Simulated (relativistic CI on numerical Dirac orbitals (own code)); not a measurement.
Radial parameters of Pu19+

These numbers are calculated, not measured: Dirac-Coulomb-Breit CI, orbitals from a KLI potential per configuration, model QED (radiative potential, 1s self-energy scaled to tabulated hydrogen-like ionisation energies), unscaled Slater integrals (own radial code, finite nucleus).

Slater integrals F^k, G^k are unscaled and averaged over j, outside the closed core [Kr] 4d10 4f14; ζ comes from projecting the Hamiltonian with its Breit term on Σ l·s of the shell.

- 5s²5p⁶5d⁷: F^2(5d,5d) = 136080, F^4(5d,5d) = 93819, ζ(5d) = 35794 cm⁻¹; <r>(5d) = 0.7721, <r^2>(5d) = 0.6697 (bohr units).
- 5s²5p⁶5d⁶5f: F^2(5d,5d) = 136220, F^4(5d,5d) = 93912, ζ(5d) = 36024, F^2(5d,5f) = 122410, F^4(5d,5f) = 82870, G^1(5d,5f) = 151200, G^3(5d,5f) = 96258, G^5(5d,5f) = 69958, ζ(5f) = 4749.5 cm⁻¹; <r>(5d) = 0.771, <r^2>(5d) = 0.668, <r>(5f) = 0.8886, <r^2>(5f) = 0.8947 (bohr units).
- 5s²5p⁵5d⁸: ζ(5p) = 366710, F^2(5d,5d) = 136200, F^4(5d,5d) = 93898, F^2(5p,5d) = 141540, G^1(5p,5d) = 175160, G^3(5p,5d) = 111660, ζ(5d) = 36022 cm⁻¹; <r>(5p) = 0.6879, <r^2>(5p) = 0.53, <r>(5d) = 0.7712, <r^2>(5d) = 0.6683 (bohr units).

Task: Give the Racah parameters of the d shell in 5s²5p⁶5d⁷.

Result: B = F²/49 − 5F⁴/441 = 1713 cm⁻¹ and C = 35F⁴/441 = 7446 cm⁻¹.

In this model ζ of a weakly bound d, f or g electron outside closed shells comes out too small, for d by up to a factor of two or three and at times with the wrong sign; that of an outer p electron is too small as well.

Averages of the first 10 configurations, taken without configuration mixing, which lowers the lowest level and can move excited configurations by several eV; other configurations of the list can lie among them:

| Configuration | Parity | States | Average energy above the lowest level (eV) |
| --- | --- | --- | --- |
| 5s²5p⁶5d⁷ | even | 120 | 16.3 |
| 5s²5p⁶5d⁶5f | odd | 2940 | 146.2 |
| 5s²5p⁵5d⁸ | odd | 270 | 157.0 |
| 5s²5p⁶5d⁶6s | even | 420 | 127.5 |
| 5s²5p⁴5d⁹ | even | 150 | 299.8 |
| 5s²5p⁶5d⁶5g | even | 3780 | 256.7 |
| 5s5p⁶5d⁸ | even | 90 | 275.7 |
| 5s²5p⁶5d⁶6p | odd | 1260 | 172.0 |
| 5s²5p⁶5d⁵6s² | even | 252 | 242.2 |
| 5s²5p⁶5d⁵5f6s | odd | 7056 | 258.9 |

Timing: the run behind this took 3.6 s on one thread (processor not recorded).
